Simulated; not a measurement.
A set of 12 reactions (ligand exchange), with CCSD(T)/CBS values in kJ/mol:

```json
{"reaction": "`[SiH3]C1(Cl)C[SiH2]1` + `OB[SiH3]` → `[SiH3]BO[SiH3]` + `ClC1C[SiH2]1`", "ΔE": "-70.2"}
{"reaction": "`[SiH3][SiH2][SiH2][SiH2][GeH3]` + `N=C(F)F` → `FC(F)=N[SiH3]` + `[SiH3][SiH2][SiH2][GeH3]`", "ΔE": "-38.1"}
{"reaction": "`[CH3][AlH][SnH3]` + H₂Se → `[SeH][SnH3]` + `[CH3][AlH2]`", "ΔE": "-30.6"}
{"reaction": "`CB1O[SiH]1[GeH3]` + `N[SiH](F)Cl` → `F[SiH](Cl)[NH][GeH3]` + `CB1O[SiH2]1`", "ΔE": "9.6"}
{"reaction": "`O[SiH]([SiH3])[SeH]` + `OC([SiH3])S` → `[SiH3]OC([SiH3])S` + `O[SiH2][SeH]`", "ΔE": "-101.1"}
{"reaction": "`[SiH3][SiH2][SiH2][SiH2][GeH3]` + `[NH2][GeH3]` → `[SiH3][NH][GeH3]` + `[SiH3][SiH2][SiH2][GeH3]`", "ΔE": "-44.5"}
{"reaction": "`C[SiH2]B(O)O` + CH₃OH → `COB(O)O` + `C[SiH3]`", "ΔE": "-157.8"}
{"reaction": "`[NH2][AlH][CH2][SiH3]` + H₂Se → `[NH2][AlH][SeH]` + `C[SiH3]`", "ΔE": "-111.6"}
{"reaction": "`[SiH3][SiH2]BCl` + `BNC=C` → `BN([SiH3])C=C` + `[SiH3]BCl`", "ΔE": "-23.1"}
{"reaction": "`[SiH3][SiH]1CCS1` + `[OH][GeH2][F]` → `[F][GeH2][O][SiH3]` + `C1CS[SiH2]1`", "ΔE": "-95.7"}
{"reaction": "`NC(N)(N)[SiH3]` + `[CH3][AlH][SH]` → `[CH3][AlH][S][SiH3]` + `NC(N)N`", "ΔE": "-94.2"}
{"reaction": "`C[Si](C)(C)[Al]([F])[F]` + `C[SeH]` → `C[Se][Al]([F])[F]` + `C[SiH](C)C`", "ΔE": "-110.3"}
```

Calculated with an electronic-structure code (gas phase, PBE0-D4/def2-TZVP geometries, no zero-point term in ΔE). CCSD(T)/CBS is the MP2 limit (def2-TZVPP, def2-QZVPP) plus CCSD(T) − MP2 in def2-TZVPP, frozen cores. This one scheme is used for every species. DFT in def2-TZVPP. B3LYP here is the variant with VWN-RPA as its local correlation; programs differ in this. def2 core potentials past Kr. For Ge, Se, Sn outer-core shells are correlated without core-valence functions, which leaves a few kJ/mol of doubt a bond. Scalar relativity is left out up to krypton. One conformer a species, not always the lowest.

Q: Give the mean, mean absolute and largest difference (level minus CCSD(T)/CBS, kJ/mol) for: PBE-D4, PBE0-D4, B3LYP-D4, ωB97X-V, ωB97M-V, B2PLYP, r2SCAN, PBE0, B3LYP, MP2/def2-TZVPP, SCS-MP2/def2-TZVPP, HF/def2-QZVPP, MP2/def2-QZVPP, CCSD/CBS(def2). (Estimate.)

A: the program gave:
```tsv
level	mean	mean absolute	largest
PBE-D4	16.7	16.7	29.1
PBE0-D4	10.5	10.6	19.3
B3LYP-D4	1.6	3.0	7.2
ωB97X-V	1.1	2.0	6.9
ωB97M-V	-1.0	2.2	-4.6
B2PLYP	-3.3	4.0	-10.6
r2SCAN	3.8	4.2	15.0
PBE0	9.0	9.6	21.6
B3LYP	-0.7	5.1	-12.6
MP2/def2-TZVPP	-5.0	5.2	-10.0
SCS-MP2/def2-TZVPP	-7.7	7.7	-13.1
HF/def2-QZVPP	-20.7	20.7	-34.3
MP2/def2-QZVPP	-5.4	5.6	-9.5
CCSD/CBS(def2)	-2.5	2.5	-4.9
```

The largest T1 diagnostic in the set is 0.015, for `CB1O[SiH2]1` (customary mark 0.02).

CCSD(T)/CBS is a level of theory with its own doubt, and the functionals carry their triple-zeta basis error, so these figures describe this set and don't rank the functionals.

Wall-clock times of runs on species here (3 to 17 atoms): PBE-D4/def2-TZVPP single point (44 runs), 0.75 to 4.1 s each on 2 to 8 threads, plus one NVIDIA H100 GPU for 3 of the runs; B97M-V/def2-TZVPP single point (35 runs), 2.3 to 17 s each on 2 to 8 threads, plus one NVIDIA H100 GPU for 3 of the runs; MP2/def2-QZVPP single point (37 runs), 5.5 to 44 s each on 2 to 8 threads, plus one NVIDIA H100 GPU for 3 of the runs; PBE0-D4/def2-TZVP vibrational analysis (34 runs), 4.5 s to 4.1 min each on 2 to 8 threads, plus one NVIDIA H100 GPU for 2 of the runs. They ran on various AMD EPYC, Arm Neoverse and Intel Xeon processors (where recorded). Some hosts and some GPUs were shared, so the times are rough. The program was a development build.
